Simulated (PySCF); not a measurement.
Screening by computed properties: pick the candidate that meets the target.

Each SMILES stands for a single optimised conformer of the isolated species, non-relativistic unless stated. Electronic properties by PySCF.

Dipoles, sizes and rotational constants follow the conformer. The torsions of the flexible species, by atom-mapped SMILES:
- `[CH3:1][O:2][c:3]1[cH:4][cH:5][cH:6][c:7]2[c:8]1[CH2:9][CH2:10]2`: C1–O2–C3–C4 0°
- `[CH2:1]=[CH:2][CH:3]([Cl:4])[Cl:5]`: C1–C2–C3–Cl4 118°
- `[CH3:1][CH2:2][C:3](=[O:4])[c:5]1[cH:6][cH:7][cH:8][cH:9][cH:10]1`: C1–C2–C3–O4 -1°, C2–C3–C5–C6 1°
- `[CH3:1][CH2:2][CH:3]1[CH2:4][NH2+:5][CH2:6]1`: C1–C2–C3–C4 -68°
- `[CH2:1]=[CH:2][c:3]1[cH:4][cH:5][cH:6][cH:7][c:8]1[O:9][CH3:10]`: C1–C2–C3–C4 16°, C7–C8–O9–C10 2°
- `[CH2:1]=[C:2]([C:3]([F:4])([F:5])[F:6])[S:7]([CH3:8])(=[O:9])=[O:10]`: C1–C2–C3–F4 -12°, C1–C2–S7–C8 113°
- `[CH3:1][NH:2][SiH2:3][CH2:4][SiH2:5][O:6][SiH3:7]`: C1–N2–Si3–C4 -67°, N2–Si3–C4–Si5 -39°, Si3–C4–Si5–O6 -168°, C4–Si5–O6–Si7 94°

(1) Wanted: electronic spatial extent ⟨r²⟩ about the centre of nuclear charge above 1500 bohr² (CAM-B3LYP/def2-SVPD) and vertical ionisation energy above 9.1 eV (ΔSCF CAM-B3LYP/def2-SVPD), at PBE0-D3(BJ)/def2-SVP geometries. Which candidate meets both?
A. `CCC(=O)c1ccccc1`
B. `COC1=CC=CC2=C1CC2`
C. `C(=C)C(Cl)Cl`
D. `C(C)C1C[NH2+]C1`
E. `C(c1c(OC)cccc1)=C`
F. `C1C[CH2][GaH][CH2]1`

(2) Wanted: HOMO energy above -8 eV (CAM-B3LYP/def2-SVPD) and static isotropic polarisability above 70 au (CAM-B3LYP/def2-SVPD), at PBE0-D3(BJ)/def2-SVP geometries. Which candidate meets both?
A. `C=C(C(F)(F)F)S(C)(=O)=O`
B. `COc1cccc2c1CC2`
C. `CCC1C[NH2+]C1`
D. `C1C[CH2][GaH][CH2]1`
E. `C=CC(Cl)Cl`

(3) Wanted: HOMO–LUMO gap between 7.7 eV and 9 eV (CAM-B3LYP/def2-SVPD) and dipole moment above 2 D (CAM-B3LYP/def2-SVPD), at PBE0-D3(BJ)/def2-SVP geometries. Which candidate meets both?
A. `COc1cccc2c1CC2`
B. `CN[SiH2]C[SiH2]O[SiH3]`
C. `C1[CH2][GaH][CH2]C1`
D. `FC(F)(C(S(=O)(=O)C)=C)F`
E. `C=Cc1ccccc1OC`
F. `CCC(=O)C1=CC=CC=C1`
G. `C=CC(Cl)Cl`

(4) Wanted: lowest triplet excitation (Tamm–Dancoff) below 3.3 eV (TDA CAM-B3LYP/def2-SVPD) and lowest singlet excitation below 5 eV (TDDFT CAM-B3LYP/def2-SVPD), at PBE0-D3(BJ)/def2-SVP geometries. Which candidate meets both?
A. `C1C[CH2][GaH][CH2]1`
B. `CCC(=O)c1ccccc1`
C. `C(c1c(OC)cccc1)=C`
D. `COC1=CC=CC2=C1CC2`
E. `C(C)C1C[NH2+]C1`
F. `C(=C)C(Cl)Cl`

Answers

(1) A. Computed values:
```
            species  electronic spatial extent ⟨r²⟩ about the centre of nuclear charge  vertical ionisation energy
C1C[CH2][GaH][CH2]1                                                          640 bohr²                     8.94 eV
    C(C)C1C[NH2+]C1                                                          696 bohr²                    15.70 eV
       C(=C)C(Cl)Cl                                                          732 bohr²                    10.45 eV
  COC1=CC=CC2=C1CC2                                                         1471 bohr²                     8.13 eV
  C(c1c(OC)cccc1)=C                                                         1530 bohr²                     7.92 eV
    CCC(=O)c1ccccc1                                                         1726 bohr²                     9.34 eV
```

(2) B. Computed values:
```
                species  HOMO energy  static isotropic polarisability
          CCC1C[NH2+]C1    -14.71 eV                          61.6 au
C=C(C(F)(F)F)S(C)(=O)=O    -10.30 eV                          76.4 au
             C=CC(Cl)Cl     -9.55 eV                          67.0 au
    C1C[CH2][GaH][CH2]1     -8.17 eV                          74.5 au
         COc1cccc2c1CC2     -7.53 eV                         107.6 au
```

(3) F. Computed values:
```
                species  HOMO–LUMO gap  dipole moment
          C=Cc1ccccc1OC        7.36 eV         1.63 D
    C1[CH2][GaH][CH2]C1        7.98 eV         0.06 D
     CCC(=O)C1=CC=CC=C1        8.17 eV         3.04 D
         COc1cccc2c1CC2        8.64 eV         0.88 D
 CN[SiH2]C[SiH2]O[SiH3]        9.13 eV         1.26 D
FC(F)(C(S(=O)(=O)C)=C)F        9.49 eV         4.07 D
             C=CC(Cl)Cl        9.75 eV         2.19 D
```

(4) C. Computed values:
| species | lowest triplet excitation (Tamm–Dancoff) | lowest singlet excitation |
| --- | --- | --- |
| C(c1c(OC)cccc1)=C | 3.12 eV | 4.61 eV |
| CCC(=O)c1ccccc1 | 3.54 eV | 4.03 eV |
| COC1=CC=CC2=C1CC2 | 3.98 eV | 5.25 eV |
| C1C[CH2][GaH][CH2]1 | 4.09 eV | 4.39 eV |
| C(=C)C(Cl)Cl | 4.25 eV | 6.79 eV |
| C(C)C1C[NH2+]C1 | 8.28 eV | 8.42 eV |

Time and hardware: 8 timed runs behind this (TDDFT CAM-B3LYP/def2-SVPD; inputs of 9 to 20 atoms) took 72 s to 11 min of wall time each (median 5 min), on one thread of Intel Xeon Platinum 8559C (where recorded). Some hosts were shared, so the times are rough.
